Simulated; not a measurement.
Input (HSE06/def2-TZVPD):

Input:
```yaml
crystal:
  periodic: [false, false, false]
  atoms:
    - {symbol: Cd, position_ang: [-0.56021656, 0.41365500, 0.58758061]}
    - {symbol: I, position_ang: [0.03277774, 1.82564133, -1.89380735]}
    - {symbol: I, position_ang: [0.47458821, -2.20027227, 1.36165888]}
basis:
  gaussian:
    orbitals: def2-TZVPD
hamiltonian:
  xc: {name: HSE06}
total_charge: -1
magnetization: {spin_polarized: true, initial_magnetization: 1}
output: {forces: true}
```

Output:

```
Functional definition: HSE06
integrals: 0.11 GiB planned
1338 factors; their error is unknown
integrals: 0.14 GiB planned
71 factors; integrals over basis functions are off by at most 1.1e-4 eV
mean field: 1.19 GiB planned
mean field evaluation 1: about -20771.3836 eV, gradient 1.3e1 eV
mean field evaluation 2: about -20770.8478 eV, gradient 1.8e1 eV
mean field evaluation 4: about -20772.0282 eV, gradient 4.7e-1 eV
mean field evaluation 8: about -20772.5910 eV, gradient 1.8e-1 eV
mean field evaluation 16: about -20772.5911 eV, gradient 1.5e-5 eV
mean field -20772.59105686 eV, -763.3786411715 hartree, gradient 1.5e-5 eV, S^2 0.753429; 0 other end points of the search recorded, 0 dependent functions left out
the calculation of the forces begins
reference -20772.59111659 eV, -763.3786433669 hartree; 36, 35 occupied and 122, 123 virtual orbitals, 1338 factors
Total energy: -20772.59111659 eV, -763.3786433669 hartree
Atom 0 at    -0.560217     0.413655     0.587581 Å, force     0.099225    -0.073267    -0.104072 eV/Å
Atom 1 at     0.032778     1.825641    -1.893807 Å, force    -0.036092    -0.086573     0.151664 eV/Å
Atom 2 at     0.474588    -2.200272     1.361659 Å, force    -0.063134     0.159839    -0.047592 eV/Å
Dipole moment:    -0.196420     0.145034     0.206015 e Å
```

The spin state was set by rule; other spins were not relaxed.
